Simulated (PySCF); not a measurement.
CH5Cl2NSi. Atoms are numbered in the order given.

```xyz
10

C      1.6519    -1.1858     0.3504
Si     0.0339    -0.3529    -0.0278
N     -1.1775    -1.4969    -0.4343
Cl     0.3878     1.0738    -1.5137
Cl    -0.6803     0.6901     1.6129
H      1.5314    -1.8911     1.1872
H      2.0147    -1.7404    -0.5306
H      2.4145    -0.4393     0.6191
H     -2.1491    -1.1958    -0.4769
H     -0.9826    -2.1852    -1.1591
```
Charge 0, spin multiplicity 1.

Coordinates come from a TPSSh-D3(BJ)/def2-SVP optimisation. The structure was generated by enumeration, and PubChem lists no compound with its InChIKey, so it may never have been made. The values are those of a single conformer.

Computed with PySCF with PBE/def2-TZVP.

ESP charges are fitted to the potential on shells at 1.4 to 2.0 van der Waals radii. Atomic charges (e):

| atom | IAO | ESP fit | Löwdin | meta-Löwdin |
|---|---|---|---|---|
| C1 | -0.75 | -0.57 | -0.45 | -0.62 |
| Si2 | 1.16 | 0.49 | -0.51 | 1.01 |
| N3 | -0.84 | -0.87 | -0.23 | -0.71 |
| Cl4 | -0.34 | -0.20 | 0.20 | ? |
| Cl5 | -0.31 | -0.14 | 0.24 | ? |
| H6 | 0.18 | 0.19 | 0.14 | ? |
| H7 | 0.17 | 0.19 | 0.14 | ? |
| H8 | 0.18 | 0.16 | 0.14 | ? |
| H9 | 0.28 | 0.36 | 0.17 | ? |
| H10 | 0.28 | 0.38 | 0.17 | ? |

Problem. What belongs in the gaps? (The exact figures need the calculation; the answer reports its results.)

Solution. 
- Cl4, meta-Löwdin: -0.32
- Cl5, meta-Löwdin: -0.29
- H6, meta-Löwdin: 0.15
- H7, meta-Löwdin: 0.14
- H8, meta-Löwdin: 0.15
- H9, meta-Löwdin: 0.25
- H10, meta-Löwdin: 0.24

Computed Mayer and Wiberg (Löwdin basis) orders of the bonds:
```csv
bond,Mayer,Wiberg
C1–Si2,1.02,1.22
Si2–N3,1.22,1.56
Si2–Cl4,1.16,1.75
Si2–Cl5,1.17,1.78
C1–H6,0.94,0.89
C1–H7,0.93,0.89
C1–H8,0.94,0.89
N3–H9,0.91,0.94
N3–H10,0.91,0.94
```
